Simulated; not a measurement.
Al4H7⁻. The state is a singlet with charge -1. Geometry relaxed at PBE0-D4/def2-SVPD.

```xyz
11

Al    0.2105   -0.0101   -0.4600
Al   -2.3304   -0.1981    3.8674
Al   -0.8879   -0.3697    1.7269
Al    1.7678   -0.1207   -2.5883
H    -1.4377   -0.2193   -0.0777
H     2.9549    0.9304   -2.2515
H    -0.8971    0.6500    3.1979
H     0.7842    0.3587   -3.7871
H     0.2005    0.9126    1.0001
H     2.2523   -1.6609   -2.7105
H    -2.6172   -0.2729    2.0827
```

The structure comes from a short search, and lower isomers may exist.

Q: Estimate the harmonic wavenumbers at RKS PBE0-D4/def2-SVPD (unscaled). Is this a minimum?

A: 45i, 38, 43, 79, 126, 183, 215, 260, 345, 387, 395, 661, 681, 694, 750, 752, 944, 1089, 1123, 1175, 1235, 1414, 1476, 1567, 1776, 1786, 1808 cm⁻¹. No: 1 imaginary mode, a saddle point. Zero-point energy 125.6 kJ/mol. It took 3.5 min on 4 threads of Arm Neoverse N1 on a shared host.
